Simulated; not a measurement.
Results of a calculation; reference values are marked as such.
Species: the rhenium ion Re+. Configuration: [Xe] 4f14 5d5 6s1.

Code: a radial shooting solver on a logarithmic mesh with Libxc functionals. Model: scalar-relativistic Kohn-Sham, PBE, spin-unpolarised, spherical densities, point nucleus.

Energy parts (eV):
| part | energy |
|---|---|
| total | -454209.40 |
| kinetic | 502046.47 |
| electron-nucleus | -1123897.16 |
| Hartree | 176625.84 |
| exchange-correlation | -8984.56 |

Orbitals (lengths in bohr, moments of r in powers of bohr; r(90%) holds 90 % of the orbital's charge):
orbital  occ.  eigenvalue (eV)   <1/r>  r(90%)
1s          2        -71675.50   88.80  0.0329
2s          2        -12433.40   20.77   0.118
2p          6        -10850.11   18.75   0.111
3s          2        -2884.534   7.694   0.289
3p          6        -2417.757   7.086   0.296
3d         10        -1889.033   6.690   0.278
4s          2        -608.1188   3.275   0.632
4p          6        -455.0449   2.971   0.681
4d         10        -263.0939   2.648   0.749
4f         14         -50.0694   2.163   0.955
5s          2         -93.0249   1.293    1.49
5p          6         -54.8113   1.089    1.76
5d          5         -12.9422  0.7078    2.91
6s          1         -12.6835  0.4413    4.19
6p          0          -6.9683  0.3268    5.65

The highest occupied level is 6s at -12.683 eV. Summed over all electrons, <r^2> = 53.52 bohr^2, which gives a Langevin (diamagnetic) susceptibility term of -42.4 x 10^-6 cm^3/mol. The density falls to 0.001 e/bohr^3 at r = 4.24 bohr. For comparison, the ionisation energy in NIST's Atomic Spectra Database is 16.6 eV (semi-empirical). In exact Kohn-Sham theory the highest level is minus the ionisation energy, but local and semilocal functionals leave it too shallow, through self-interaction and a potential that decays too fast; potentials with the right tail come closer.

Beside tabulated values, note that spin-unpolarised runs miss the spin-polarisation part of the exchange energy of open shells.

Cost: the run behind this took 0.2 s of wall time on one thread (processor not recorded).
